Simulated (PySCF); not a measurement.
Electron correlation in Bk⁵⁹⁺ (berkelium, charge +59)

[Kr] 4d2, high-spin 3F determinant. Calculation: PySCF 2.14, in an even-tempered Gaussian basis (18 s from 9.2 bohr⁻², ratio 2.5; 14 p from 12 bohr⁻², ratio 2.5; 8 d from 12 bohr⁻², ratio 2.5; 4 f from 48 bohr⁻², ratio 2.7; 3 g from 73 bohr⁻², ratio 2.7); the spin-free X2C one-electron Hamiltonian (Gaussian nucleus). Frozen: [Ar] 3d10; 10 electrons correlated; the 36 highest virtual orbitals of each spin left out.

```tsv
level	correlation energy (mhartree)
CCSD	-299.54
(T)	-0.70
CCSD(T)	-300.24
```

Diagnostics: T1 = 0.00033, D1 = 0.0008, largest double amplitude 0.016.

Spin-orbit coupling is strong in this species (close to jj coupling), so the high-spin LS determinant is a model state, not a physical level.

Cost of the coupled-cluster step: 91 s of wall time on 1 thread of Neoverse-V2 (shared host), for 10 correlated electrons.

Iterations:

```
CC2 = 0
CCSD nocc = (np.int64(6), np.int64(4)), nmo = (105, 105)
frozen orbitals [[0, 1, 2, 3, 4, 5, 6, 7, 8, 9, 10, 11, 12, 13, 119, 120, 121, 122, 123, 124, 125, 126, 127, 128, 129, 130, 131, 132, 133, 134, 135, 136, 137, 138, 139, 140, 141, 142, 143, 144, 145, 146, 147, 148, 149, 150, 151, 152, 153, 154], [0, 1, 2, 3, 4, 5, 6, 7, 8, 9, 10, 11, 12, 13, 119, 120, 121, 122, 123, 124, 125, 126, 127, 128, 129, 130, 131, 132, 133, 134, 135, 136, 137, 138, 139, 140, 141, 142, 143, 144, 145, 146, 147, 148, 149, 150, 151, 152, 153, 154]]
max_cycle = 100
direct = 0
conv_tol = 1e-08
conv_tol_normt = 1e-06
diis_space = 8
diis_start_cycle = 0
Init t2, MP2 energy = -0.285271341113244
Init E_corr(UCCSD) = -0.285271341113374
cycle = 1  E_corr(UCCSD) = -0.298222453553251  dE = -0.0129511124  norm(t1,t2) = 0.00518536
cycle = 2  E_corr(UCCSD) = -0.299398986461683  dE = -0.00117653291  norm(t1,t2) = 0.000597765
cycle = 3  E_corr(UCCSD) = -0.29954067158095  dE = -0.000141685119  norm(t1,t2) = 8.44802e-05
cycle = 4  E_corr(UCCSD) = -0.299538716449521  dE = 1.95513143e-06  norm(t1,t2) = 3.03331e-06
cycle = 5  E_corr(UCCSD) = -0.299538717289758  dE = -8.40237435e-10  norm(t1,t2) = 8.87123e-08
UCCSD converged
E(UCCSD) = -29286.43548905821  E_corr = -0.2995387172897583
UCCSD(T) correction = -0.000702149123880488
```

At this charge the one-electron X2C treatment keeps the bare 1/r₁₂, with no two-electron picture change or Breit term. The effect here is smaller than on the frozen 1s shell; and a scalar Hamiltonian misses the large spin-orbit splitting of the p shells, which matters for ns² → np² pairs.

Spin-orbit coupling is strong in this species, so the high-spin LS determinant is a model state.
